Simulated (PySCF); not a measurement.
Level of theory: PBE-D3(BJ)/def2-TZVP // PBE0-D3(BJ)/def2-SVP (PySCF 2.14.0). All species are isolated molecules in the gas phase. One relaxed conformer stands for a flexible species; it need not be the lowest. Delta-SCF ions had no search for a lower state. Excitations are Tamm–Dancoff values on a coarser integration grid. The basis has no diffuse functions, so Rydberg states are missing or too high.

Reference species (SMILES): `Bc1cc(O)cc2cccc-2c1` (neutral, multiplicity 1).

The LUMO is -3.27 eV and the T1 excitation (TDA) is 1.56 eV. The vertical ionisation energy (Delta-SCF) is 7.29 eV and the brightest of the four lowest singlets (TDA) is 3.00 eV.

Changed species: `Bc1cc2cccc-2ccc1O`.

### Question
Predict the effect on the LUMO, T1 excitation (TDA), vertical ionisation energy (Delta-SCF) and brightest of the four lowest singlets (TDA).

### Answer
the LUMO rises by 0.06 eV, to -3.21 eV; the T1 excitation (TDA) goes up by 0.27 eV, to 1.83 eV; the vertical ionisation energy (Delta-SCF) goes up by 0.30 eV, to 7.59 eV; the brightest of the four lowest singlets (TDA) increases by 1.33 eV, to 4.33 eV.
